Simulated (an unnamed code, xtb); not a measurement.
Ranking isomers of CH6BFN

3 gas-phase structures of CH6BFN, found in a search over its isomers (lower ones may exist). Each was relaxed with GFN2-xTB:

A. a doublet given by its coordinates
B. a doublet given by its coordinates
C. `[BH3-][NH2+][CH]F`, a doublet

A (Å):

```xyz
10

C    -0.4553   -1.4822   -0.7168
B    -0.5254   -0.5750    0.5419
F     0.6558    0.0705    0.8706
N    -1.5028    0.8168    0.1116
H     0.4580   -1.6475   -1.2606
H    -1.2714   -2.1116   -1.0302
H    -1.0850   -1.0108    1.5037
H    -2.4408    0.5374   -0.1462
H    -1.5093    1.4352    0.9150
H    -1.0293    1.2644   -0.6654
```

Close contacts (Å): C1–B2 1.55, B2–F3 1.39, B2–N4 1.75, C1–H5 1.08, C1–H6 1.08, B2–H7 1.20, N4–H8 1.01, N4–H9 1.01, N4–H10 1.01.

B (Å):

```json
{"atom": "C", "x (Å)": "-0.7507", "y (Å)": "0.9528", "z (Å)": "2.3254"}
{"atom": "B", "x (Å)": "-0.2740", "y (Å)": "-1.6644", "z (Å)": "1.7240"}
{"atom": "F", "x (Å)": "-1.2322", "y (Å)": "-2.6484", "z (Å)": "1.6456"}
{"atom": "N", "x (Å)": "-1.3257", "y (Å)": "-0.2981", "z (Å)": "2.0947"}
{"atom": "H", "x (Å)": "-0.3978", "y (Å)": "1.4953", "z (Å)": "1.4692"}
{"atom": "H", "x (Å)": "-0.2597", "y (Å)": "1.1001", "z (Å)": "3.2686"}
{"atom": "H", "x (Å)": "-1.8148", "y (Å)": "-0.6654", "z (Å)": "2.9076"}
{"atom": "H", "x (Å)": "-1.9414", "y (Å)": "-0.3088", "z (Å)": "1.2851"}
{"atom": "H", "x (Å)": "0.2140", "y (Å)": "-1.4044", "z (Å)": "0.6754"}
{"atom": "H", "x (Å)": "0.4314", "y (Å)": "-1.7755", "z (Å)": "2.6697"}
```

Close contacts (Å): C1–N4 1.40, B2–F3 1.38, B2–N4 1.76, C1–H5 1.07, C1–H6 1.07, B2–H9 1.19, B2–H10 1.18, N4–H7 1.02, N4–H8 1.02.

Question: Estimate their order in r2SCAN-D4/def2-SVP energy at these geometries, lowest first.

Answer: Calculated order at r2SCAN-D4/def2-SVP: A (0.000), B (0.763), C (2.615) eV.

Energies above the lowest of each column, in eV; the last columns are at B3LYP-D3(BJ)/def2-SVP geometries and were run for some of them only (a dash: not run or not comparable):

| structure | GFN2-xTB | HF/STO-3G | r2SCAN-D4/def2-SVP | B3LYP-D3(BJ)/def2-SVP | CCSD(T)/def2-SVP + ΔMP2/def2-TZVPP |
| --- | --- | --- | --- | --- | --- |
| A | 0.421 | 0.000 | 0.000 | 0.000 | 0.000 |
| B | 0.000 | 0.490 | 0.763 | 0.684 | 0.761 |
| C | 1.425 | 1.596 | 2.615 | – | – |

CCSD(T)/def2-SVP + ΔMP2/def2-TZVPP puts A lowest of those it was run on; GFN2-xTB picks B. Some further structures that were screened fall inside this span and aren't listed. Flexible structures stand in one conformer each, not always the lowest. Frequencies (B3LYP-D3(BJ)/def2-SVP) were run for A, B alone. Open shells are spin-unrestricted. ΔMP2 is the change of the MP2 energy from the smaller to the larger basis.

Programs: unnamed code, xtb 6.7.1.

Wall time of the runs with 10 atoms in the input: unnamed code (14 runs), 0.1 to 72 s each. They ran on 2 threads of Arm Neoverse V2. The hosts were shared, so the times are rough. The unnamed code was a development build.
